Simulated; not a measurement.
C₃H₇InO, SMILES C=[CH][InH][O]C. Atoms are numbered in the order given.

```xyz
12

In    -0.6199     0.2008     0.4843
H     -2.0034     0.8823     1.2441
C      0.8455    -1.2804     1.0266
C      1.8594    -1.6353     0.2242
H      0.7625    -1.7703     2.0053
H      2.5949    -2.3941     0.5241
H      2.0126    -1.1951    -0.7658
O     -0.3799     1.0376    -1.3403
C      0.6198     0.7622    -2.2745
H      0.6252    -0.2946    -2.6179
H      0.4694     1.3859    -3.1771
H      1.6438     0.9836    -1.9043
```
Charge 0, spin multiplicity 1.

Geometry optimised at B3LYP-D3(BJ)/def2-SVP. The structure was generated by enumeration; whether it is a known compound was not checked. The def2 effective core potentials stand for the cores of In; spin–orbit coupling is left out. The values are those of a single conformer.

Two levels are set side by side: PBE-D3(BJ)/def2-SVP and B3LYP-D3(BJ)/def2-SVP. Each level has its own optimised geometry; the coordinates shown are those of the second. Differences are taken from unrounded values.

| quantity | B3LYP-D3(BJ) | PBE-D3(BJ) | PBE-D3(BJ) minus B3LYP-D3(BJ) |
|---|---|---|---|
| mean bond length (Å) | 1.386 | 1.395 | 0.008 |
| bond In1–C3 (Å) | 2.153 | 2.156 | 0.003 |
| bond In1–O8 (Å) | 2.022 | 2.039 | 0.017 |
| bond C3–C4 (Å) | 1.341 | 1.349 | 0.008 |
| bond O8–C9 (Å) | 1.396 | 1.401 | 0.005 |
| bond In1–H2 (Å) | 1.719 | 1.727 | 0.007 |
| bond C3–H5 (Å) | 1.098 | 1.106 | 0.008 |
| bond C4–H6 (Å) | 1.098 | 1.107 | 0.008 |
| bond C4–H7 (Å) | 1.094 | 1.102 | 0.008 |
| bond C9–H10 (Å) | 1.111 | 1.120 | 0.009 |
| bond C9–H11 (Å) | 1.107 | 1.116 | 0.008 |
| bond C9–H12 (Å) | 1.111 | 1.120 | 0.009 |

GGA bonds tend to be longer and softer than those of functionals with exact exchange. Differences between two approximate levels are no errors against the true value.
